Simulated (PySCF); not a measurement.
# Spinor energies of Bh⁹⁵⁺ (bohrium, charge +95)

Start: [Ne] 3s2. Calculated with PySCF 2.14 in an uncontracted even-tempered set (16 s from 16 bohr⁻², ratio 2.6; 15 p from 21 bohr⁻², ratio 2.6; 6 d from 22 bohr⁻², ratio 2.8; 4 f from 290 bohr⁻², ratio 2.8): generalised Hartree-Fock with the X2C-1e Hamiltonian and a Gaussian nucleus; spin-orbit coupling (SO) screened by Boettger's factors.

```csv
spinor shell,electrons,"ε, screened SO (eV)",weight of nominal j (screened SO),"rms radius, screened SO (bohr)"
1s1/2,2,-180677.4,1.000,0.0118
2s1/2,2,-44174.3,1.000,0.0477
2p1/2,2,-43259.4,1.000,0.0392
3s1/2,2,-17780.5,1.000,0.117
```

Where does 2p3/2 lie, and what is the 2p spin-orbit splitting (screened SO)?

At -34690.3 eV, 8569.1 eV above 2p1/2.

| quantity | screened SO |
| --- | --- |
| E (hartree) | -27498.27831 |
| M_J | 0 |
| ⟨J²⟩ | 0.000 |
| ⟨L²⟩ | 0.212 |
| ⟨S²⟩ | 0.212 |

Breit and QED terms are absent; they matter most for the inner s and p1/2 levels.

Densities and radii are taken from the X2C orbitals without a picture-change correction, which distorts them close to the nucleus.
